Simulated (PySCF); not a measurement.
C₂H₉BFN (SMILES BF.CNC), singlet, geometry from GFN2-xTB; PySCF with CASSCF(4,3)/6-31G.

Input for PySCF:
```python
from pyscf import gto, scf, mcscf
import numpy

mol = gto.M(
    atom='''
B    -0.525087   -0.637867   -0.918824
H     0.417026   -1.215655   -1.361021
H    -1.480379   -1.299480   -0.649590
F    -0.874153    0.465775   -1.690887
C     1.131673    0.923020    0.296764
N    -0.040172    0.077783    0.505287
C     0.159450   -0.875488    1.587793
H     1.370396    1.504148    1.190899
H     1.979963    0.291536    0.038874
H     0.936126    1.594214   -0.536299
H    -0.832839    0.679447    0.720891
H     0.429760   -0.372048    2.519525
H     0.956956   -1.561529    1.306949
H    -0.749734   -1.452947    1.737523
''',
    basis='6-31g',
    charge=0,
    spin=0,
    verbose=4,
)

mf = scf.RHF(mol)
mf.kernel()
mc = mcscf.CASSCF(mf, 3, 4)
mc.kernel()
occ = numpy.linalg.eigvalsh(mc.fcisolver.make_rdm1(mc.ci, mc.ncas, mc.nelecas))[::-1]
ss = mc.fcisolver.spin_square(mc.ci, mc.ncas, mc.nelecas)[0]
print('natural occupations', occ.round(4), ' <S^2>', round(ss, 4))
```

What the program printed (banner, timings and long lists left out):

```
PySCF version 2.14.0

[INPUT] verbose = 4
[INPUT] num. atoms = 14
[INPUT] num. electrons = 42
[INPUT] charge = 0
[INPUT] spin (= nelec alpha-beta = 2S) = 0
[INPUT] symmetry False subgroup None
[INPUT] Mole.unit = angstrom
[INPUT] Symbol           X                Y                Z      unit          X                Y                Z       unit  Magmom
[...]
nuclear repulsion = 192.047533883548
number of shells = 43
number of NR pGTOs = 146
number of NR cGTOs = 63
basis = 6-31g
ecp = {}

******** <class 'pyscf.scf.hf.RHF'> ********
method = RHF
initial guess = minao
damping factor = 0
level_shift factor = 0
DIIS = <class 'pyscf.scf.diis.CDIIS'>
diis_start_cycle = 1
diis_space = 8
diis_damp = 0
SCF conv_tol = 1e-09
SCF conv_tol_grad = None
SCF max_cycles = 50
direct_scf = True
direct_scf_tol = 1e-13
Set gradient conv threshold to 3.16228e-05
Initial guess from minao.
init E= -260.183387911633
[...]
cycle= 1 E= -259.408168071521  delta_E= 0.775  |g|= 0.593  |ddm|= 2.91
[...]
cycle= 2 E= -259.480826992887  delta_E= -0.0727  |g|= 0.343  |ddm|= 0.857
[...]
cycle= 3 E= -259.501075095098  delta_E= -0.0202  |g|= 0.0458  |ddm|= 0.259
[...]
cycle= 4 E= -259.501858894544  delta_E= -0.000784  |g|= 0.00973  |ddm|= 0.073
[...]
cycle= 5 E= -259.501891250717  delta_E= -3.24e-05  |g|= 0.00261  |ddm|= 0.0132
[...]
cycle= 6 E= -259.501894892446  delta_E= -3.64e-06  |g|= 0.000565  |ddm|= 0.00579
[...]
cycle= 7 E= -259.501895077953  delta_E= -1.86e-07  |g|= 0.000148  |ddm|= 0.00136
[...]
cycle= 8 E= -259.501895087129  delta_E= -9.18e-09  |g|= 5.21e-05  |ddm|= 0.000256
[...]
cycle= 9 E= -259.501895087959  delta_E= -8.3e-10  |g|= 7.07e-06  |ddm|= 7.57e-05
[...]
Extra cycle  E= -259.501895087983  delta_E= -2.43e-11  |g|= 2.87e-06  |ddm|= 1.27e-05
converged SCF energy = -259.501895087983

******** <class 'pyscf.mcscf.mc1step.CASSCF'> ********
CAS (2e+2e, 3o), ncore = 19, nvir = 41
max_cycle_macro = 50
max_cycle_micro = 4
conv_tol = 1e-07
conv_tol_grad = None
orbital rotation max_stepsize = 0.02
orbital rotation threshold for CI restart = 0.01
augmented hessian ah_max_cycle = 30
augmented hessian ah_conv_tol = 1e-12
augmented hessian ah_linear dependence = 1e-14
augmented hessian ah_level shift = 1e-08
augmented hessian ah_start_tol = 2.5
augmented hessian ah_start_cycle = 3
augmented hessian ah_grad_trust_region = 3
kf_trust_region = 3
kf_interval = 4
ci_response_space = 4
ci_grad_trust_region = 3
with_dep4 0
natorb = False
canonicalization = True
sorting_mo_energy = False
ao2mo_level = 2
internal_rotation = False
******** <class 'pyscf.fci.direct_spin1.FCISolver'> ********
max. cycles = 50
conv_tol = 1e-08
davidson only = False
linear dependence = 1e-12
level shift = 0.001
max iter space = 12
nroots = 1
pspace_size = 400
spin = None
CASCI E = -259.501941374055  S^2 = 0.0000000
Set conv_tol_grad to 0.000316228
macro iter   1 (  7 JK    2 micro), CASSCF E = -259.501946688706  dE = -5.31465082e-06  S^2 = 0.0000000
               |grad[o]|=0.000228  |grad[c]|=0.000762  |ddm|=0.000398  |maxRot[o]|=0.0522
macro iter   2 ( 12 JK    3 micro), CASSCF E = -259.501984979347  dE = -3.82906410e-05  S^2 = 0.0000000
               |grad[o]|=0.000234  |grad[c]|=0.00667  |ddm|=0.0046  |maxRot[o]|=0.0949
macro iter   3 (  7 JK    2 micro), CASSCF E = -259.502037806336  dE = -5.28269891e-05  S^2 = 0.0000000
               |grad[o]|=0.000377  |grad[c]|=0.00148  |ddm|=0.00235  |maxRot[o]|=0.061
macro iter   4 (  7 JK    2 micro), CASSCF E = -259.502145104283  dE = -1.07297947e-04  S^2 = 0.0000000
               |grad[o]|=0.000509  |grad[c]|=0.00314  |ddm|=0.000529  |maxRot[o]|=0.0667
macro iter   5 (  7 JK    2 micro), CASSCF E = -259.502386660484  dE = -2.41556202e-04  S^2 = 0.0000000
               |grad[o]|=0.000803  |grad[c]|=0.00114  |ddm|=0.00427  |maxRot[o]|=0.0634
macro iter   6 (  7 JK    2 micro), CASSCF E = -259.503043972659  dE = -6.57312175e-04  S^2 = 0.0000000
               |grad[o]|=0.00149  |grad[c]|=0.00257  |ddm|=0.00516  |maxRot[o]|=0.0698
macro iter   7 ( 21 JK    4 micro), CASSCF E = -259.509409466523  dE = -6.36549386e-03  S^2 = 0.0000000
               |grad[o]|=0.00306  |grad[c]|=0.0212  |ddm|=0.039  |maxRot[o]|= 0.21
macro iter   8 ( 21 JK    4 micro), CASSCF E = -259.514976475797  dE = -5.56700927e-03  S^2 = 0.0000000
               |grad[o]|=0.0159  |grad[c]|=0.0354  |ddm|=0.0172  |maxRot[o]|=0.175
macro iter   9 ( 12 JK    3 micro), CASSCF E = -259.517317411120  dE = -2.34093532e-03  S^2 = 0.0000000
               |grad[o]|=0.015  |grad[c]|=0.000704  |ddm|=0.00331  |maxRot[o]|=0.0894
macro iter  10 ( 16 JK    4 micro), CASSCF E = -259.518004884476  dE = -6.87473355e-04  S^2 = 0.0000000
               |grad[o]|=0.0077  |grad[c]|=0.0068  |ddm|=0.00252  |maxRot[o]|=0.0963
macro iter  11 (  7 JK    2 micro), CASSCF E = -259.518070712490  dE = -6.58280143e-05  S^2 = 0.0000000
               |grad[o]|=0.00292  |grad[c]|=0.00556  |ddm|=0.000761  |maxRot[o]|=0.067
macro iter  12 (  7 JK    2 micro), CASSCF E = -259.518080202328  dE = -9.48983791e-06  S^2 = 0.0000000
               |grad[o]|=0.00121  |grad[c]|=0.00146  |ddm|=0.000565  |maxRot[o]|=0.0698
macro iter  13 (  7 JK    2 micro), CASSCF E = -259.518087330278  dE = -7.12795054e-06  S^2 = 0.0000000
               |grad[o]|=0.000948  |grad[c]|=0.00499  |ddm|=0.000108  |maxRot[o]|=0.0699
macro iter  14 (  7 JK    2 micro), CASSCF E = -259.518097100889  dE = -9.77061086e-06  S^2 = 0.0000000
               |grad[o]|=0.00086  |grad[c]|=0.00793  |ddm|=0.000187  |maxRot[o]|=0.0698
macro iter  15 (  7 JK    2 micro), CASSCF E = -259.518114335293  dE = -1.72344040e-05  S^2 = 0.0000000
               |grad[o]|=0.000813  |grad[c]|=0.00718  |ddm|=7.76e-05  |maxRot[o]|=0.0698
macro iter  16 (  7 JK    2 micro), CASSCF E = -259.518142320538  dE = -2.79852447e-05  S^2 = 0.0000000
               |grad[o]|=0.000773  |grad[c]|=0.00795  |ddm|=0.000114  |maxRot[o]|=0.0698
macro iter  17 (  7 JK    2 micro), CASSCF E = -259.518177663150  dE = -3.53426123e-05  S^2 = 0.0000000
               |grad[o]|=0.000739  |grad[c]|=0.00849  |ddm|=0.000124  |maxRot[o]|=0.0698
macro iter  18 (  7 JK    2 micro), CASSCF E = -259.518213409792  dE = -3.57466417e-05  S^2 = 0.0000000
               |grad[o]|=0.000735  |grad[c]|=0.00766  |ddm|=0.000139  |maxRot[o]|=0.0698
macro iter  19 (  7 JK    2 micro), CASSCF E = -259.518243948810  dE = -3.05390179e-05  S^2 = 0.0000000
               |grad[o]|=0.000652  |grad[c]|=0.00676  |ddm|=0.000188  |maxRot[o]|=0.0698
macro iter  20 (  7 JK    2 micro), CASSCF E = -259.518265166255  dE = -2.12174445e-05  S^2 = 0.0000000
               |grad[o]|=0.00052  |grad[c]|=0.00628  |ddm|=0.000297  |maxRot[o]|=0.0698
macro iter  21 (  7 JK    2 micro), CASSCF E = -259.518275033465  dE = -9.86721022e-06  S^2 = 0.0000000
               |grad[o]|=0.000336  |grad[c]|=0.00616  |ddm|=0.000386  |maxRot[o]|=0.0698
macro iter  22 (  3 JK    1 micro), CASSCF E = -259.518275791125  dE = -7.57660359e-07  S^2 = 0.0000000
               |grad[o]|=0.000145  |grad[c]|=0.000565  |ddm|=5.99e-05  |maxRot[o]|= 0.02
macro iter  23 (  3 JK    1 micro), CASSCF E = -259.518275843841  dE = -5.27156203e-08  S^2 = 0.0000000
               |grad[o]|=5.67e-05  |grad[c]|=8.6e-05  |ddm|=3.48e-05  |maxRot[o]|=0.00664
1-step CASSCF converged in  23 macro (200 JK  52 micro) steps
CASSCF canonicalization
Density matrix diagonal elements [1.98246111 1.99956733 0.01797156]
CASSCF energy = -259.518275843841
CASCI E = -259.518275843841  E(CI) = -6.30075597201616  S^2 = 0.0000000
natural occupations [1.9999 1.9822 0.018 ]  <S^2> 0.0
```
